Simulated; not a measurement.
`OC(=S)O[SiH3]` and `OC(=S)[TeH]` differ in one atom or group.

PBE0-D4/def2-TZVP geometries, multiplicity 1. Each molecule was computed in one conformer, which needn't be the lowest.

Elements past krypton have def2 core potentials.

```tsv
property	`OC(=S)O[SiH3]`
size of the dipole moment (B3LYP/def2-TZVPP) / D	0.54
HOMO energy (B3LYP/def2-TZVPP) / eV	-6.85
HOMO–LUMO gap (PBE0/def2-TZVPP) / eV	6.09
HOMO energy (PBE/def2-TZVPP) / eV	-5.86
LUMO energy (PBE0/def2-TZVPP) / eV	-1.01
LUMO energy (B3LYP/def2-TZVPP) / eV	-1.24
```

Problem. Give the same properties after the change, and the shifts. (Estimate.)

Solution. The program gave:
```
                                        property  `OC(=S)[TeH]`  shift
size of the dipole moment (B3LYP/def2-TZVPP) / D           3.20   2.66
             HOMO energy (B3LYP/def2-TZVPP) / eV          -6.44   0.41
            HOMO–LUMO gap (PBE0/def2-TZVPP) / eV           4.89  -1.20
               HOMO energy (PBE/def2-TZVPP) / eV          -5.57   0.29
              LUMO energy (PBE0/def2-TZVPP) / eV          -1.79  -0.78
             LUMO energy (B3LYP/def2-TZVPP) / eV          -2.02  -0.78
```

With PBE0 the HOMO rises by 0.41 eV and the LUMO falls by 0.78 eV, so the gap narrows by about 1.19 eV. PBE moves the HOMO by 0.29 eV and ωB97M-V by 0.52 eV. Dipoles are sizes alone; their direction can turn.

B3LYP here is the variant with VWN-RPA as its local correlation; programs differ in this.

Spin–orbit coupling is left out; it splits and shifts lone-pair levels of the heavy atoms by tenths of an eV.

Positive LUMOs are unbound, so they and the gaps depend on the basis.

Wall-clock times of runs on species here (6 to 9 atoms): PBE0-D4/def2-TZVPP single point (2 runs), 3.2 to 3.6 s each on 2 to 4 threads; B97M-V/def2-TZVPP single point, 9.5 s on 2 threads; wB97M-V/def2-TZVPP single point (2 runs), 12 to 14 s each on 2 to 4 threads; PBE0-D4/def2-TZVP relaxation (2 runs), 32 to 81 s each on 2 to 4 threads; PBE0-D4/def2-TZVP vibrational analysis, 1.9 min on 2 threads. The processor was Arm Neoverse V1. The hosts were shared, so the times are rough. The program was a development build.
